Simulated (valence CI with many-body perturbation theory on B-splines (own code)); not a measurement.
Values are calculated unless marked as measured or tabulated.
# Es XCV: magnetic and hyperfine properties of the levels

Level of theory: configuration interaction combined with many-body perturbation theory (CI+MBPT): three valence electrons over a frozen Dirac-Fock core [He], radial functions for each j: 11 s, 11 p, 10 d, 8 f, 5 g, 2 h, with the one-electron correlation potential Σ1, the two-electron term Σ2, the three-electron term Σ3, Breit, model QED; selected CI, second order for the rest, scaled by the run's own slope (own B-spline code, finite nucleus).

The last digits are not significant, and no measured levels were compared; by estimate large intervals hold to a few tenths of a per cent, small ones and those within an open d or f shell to about a per cent.

A/g_I is the dipole constant over the nuclear g factor μ/I (μ in nuclear magnetons, uniformly magnetised nucleus), B/Q the quadrupole constant per barn. Both hold the static response of the core; the bare values leave it out. Large factors of s and p1/2 electrons are usually good to 5 to 10 %; those of open d and f shells near neutrality can be off by tens of per cent, and small factors of p3/2, d and f electrons come from cancelling terms and can be off by a factor of two or in sign, in half-filled shells by more. B is blank for J = 1/2, where it vanishes, and for nearly pure S terms. Energies count from the lowest level.

Levels are named by their leading jj configuration (3d3/2^4 stands for four electrons in 3d with j = 3/2), which in mixed levels can hold well under half, so a name can repeat and another be missing. Letters in brackets count levels of one name in rising energy.

| Level | E (× 10³ cm⁻¹) | g | A/g_I (MHz) | A/g_I bare | B/Q (MHz/b) | B/Q bare |
| --- | --- | --- | --- | --- | --- | --- |
| (2s^2 2p1/2) J=1/2 | 0.00 | 0.564 | 4.00e+07 | 3.99e+07 |  |  |
| (2s 2p1/2^2) J=1/2 | 3737.1 | 1.929 | 1.10e+08 | 1.09e+08 |  |  |
| (2s^2 2p3/2) J=3/2 | 47592 | 1.266 | 2250000 | 2290000 | 4750000 | 4750000 |
| (2s 2p1/2 2p3/2) J=3/2 [a] | 50221 | 1.578 | 2.39e+07 | 2.37e+07 | 3700000 | 3710000 |
| (2s 2p1/2 2p3/2) J=5/2 | 50558 | 1.257 | 3.14e+07 | 3.12e+07 | 4450000 | 4450000 |
| (2s 2p1/2 2p3/2) J=3/2 [b] | 51523 | 0.945 | -63200 | 94100 | 2200000 | 2200000 |
| (2s 2p1/2 2p3/2) J=1/2 | 51541 | 1.275 | -4.64e+07 | -4.59e+07 |  |  |
| (2p1/2^2 2p3/2) J=3/2 | 55316 | 1.271 | 2110000 | 2210000 | 4650000 | 4660000 |
| (2s 2p3/2^2) J=5/2 | 97980 | 1.389 | 2.39e+07 | 2.38e+07 | 287000 | 287000 |
| (2s 2p3/2^2) J=1/2 | 99333 | 1.890 | 1.11e+08 | 1.10e+08 |  |  |
| (2s 2p3/2^2) J=3/2 | 99341 | 1.139 | -1.95e+07 | -1.92e+07 | -237000 | -237000 |
| (2p1/2 2p3/2^2) J=3/2 | 102260 | 1.407 | -5480000 | -5330000 | 117000 | 117000 |
| (2p1/2 2p3/2^2) J=5/2 | 102400 | 1.126 | 9750000 | 9800000 | -10200 | -10300 |
| (2p1/2 2p3/2^2) J=1/2 | 103160 | 0.564 | 4.02e+07 | 4.01e+07 |  |  |
| (2p3/2^3) J=3/2 | 150440 | 1.262 | 2160000 | 2250000 | -4790000 | -4800000 |
| (2s^2 3s) J=1/2 | 176240 | 1.960 | 3.26e+07 | 3.24e+07 |  |  |
| (2s^2 3p1/2) J=1/2 | 177410 | 0.631 | 1.24e+07 | 1.23e+07 |  |  |
| (2s 2p1/2 3s) J=1/2 [a] | 178730 | 2.342 | 6.57e+07 | 6.50e+07 |  |  |
| (2s 2p1/2 3s) J=3/2 | 179000 | 1.480 | 6.12e+07 | 6.07e+07 | -185000 | -185000 |
| (2s 2p1/2 3s) J=1/2 [b] | 179450 | 0.609 | 5.65e+07 | 5.62e+07 |  |  |
| (2s 2p1/2 3p1/2) J=1/2 [a] | 179690 | 0.219 | -3910000 | -3680000 |  |  |
| (2s 2p1/2 3p1/2) J=3/2 | 179950 | 1.034 | 5.45e+07 | 5.41e+07 | -177000 | -178000 |
| (2s 2p1/2 3p1/2) J=1/2 [b] | 180650 | 1.850 | 1.13e+08 | 1.11e+08 |  |  |
| (2p1/2^2 3s) J=1/2 | 183060 | 1.963 | 3.21e+07 | 3.18e+07 |  |  |
| (2p1/2^2 3p1/2) J=1/2 | 183930 | 0.623 | 1.26e+07 | 1.25e+07 |  |  |
| (2s^2 3p3/2) J=3/2 | 191470 | 1.304 | 701000 | 719000 | 1550000 | 1560000 |
| (2s^2 3d3/2) J=3/2 | 192110 | 0.770 | 441000 | 442000 | 304000 | 305000 |
| (2s 2p1/2 3p3/2) J=3/2 [a] | 193940 | 1.374 | 4580000 | 4550000 | 1530000 | 1530000 |
| (2s 2p1/2 3p3/2) J=5/2 | 194230 | 1.278 | 3.04e+07 | 3.02e+07 | 1360000 | 1360000 |
| (2s 2p1/2 3p3/2) J=3/2 [b] | 194310 | 1.215 | 1.68e+07 | 1.67e+07 | 459000 | 459000 |
| (2s 2p1/2 3p3/2) J=1/2 | 194340 | 1.346 | -4.92e+07 | -4.88e+07 |  |  |
| (2s 2p1/2 3d3/2) J=3/2 [a] | 194470 | 0.581 | -8190000 | -8070000 | 291000 | 292000 |
| (2s 2p1/2 3d3/2) J=5/2 | 194760 | 0.961 | 3.05e+07 | 3.02e+07 | 131000 | 132000 |
| (2s 2p1/2 3d3/2) J=3/2 [b] | 194930 | 1.090 | 2.90e+07 | 2.87e+07 | 199000 | 200000 |
| (2s 2p1/2 3d3/2) J=1/2 | 194970 | 0.455 | -4.97e+07 | -4.93e+07 |  |  |
| (2s^2 3d5/2) J=5/2 | 195400 | 1.173 | 359000 | 357000 | 321000 | 322000 |
| (2s 2p1/2 3d5/2) J=5/2 [a] | 197810 | 1.281 | 6290000 | 6220000 | 307000 | 308000 |
| (2p1/2^2 3p3/2) J=3/2 | 198040 | 1.242 | -9870000 | -9770000 | 1060000 | 1070000 |
| (2s 2p1/2 3d5/2) J=7/2 | 198090 | 1.192 | 2.17e+07 | 2.16e+07 | 122000 | 123000 |
| (2s 2p1/2 3d5/2) J=5/2 [b] | 198220 | 1.068 | 2670000 | 2680000 | 382000 | 383000 |

Cost: a run of the calculation behind this took 1.7 min of wall time on one thread of Arm Neoverse V2. The host was shared, so the time is rough.
